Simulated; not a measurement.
F3MoO (SMILES [O]=[Mo+]([F])([F])[F]), charge +1, singlet, at a GFN2-xTB geometry (such geometries of metal compounds can be far from the true shape) (the multiplicity is a formal guess) (core potentials on Mo).

The input:
Input:
```yaml
crystal:
  periodic: [false, false, false]
  atoms:
    - {symbol: Mo, position_ang: [0.01006139, 0.00517343, -0.01163612]}
    - {symbol: O, position_ang: [1.01424878, 0.52151308, -1.17299113]}
    - {symbol: F, position_ang: [0.93727045, -0.85236730, 1.14277906]}
    - {symbol: F, position_ang: [-1.15666306, -1.01318589, -0.73927993]}
    - {symbol: F, position_ang: [-0.72911503, 1.37784332, 0.69346157]}
basis:
  gaussian:
    orbitals: def2-SVP
hamiltonian:
  xc: pbe
  dispersion: d3bjatm
total_charge: 1
```

What is the computed total energy (PBE-D3BJATM/def2-SVP)?

-442.1920 Eh

Give the number of basis functions at the level PBE-D3BJATM/def2-SVP.

87
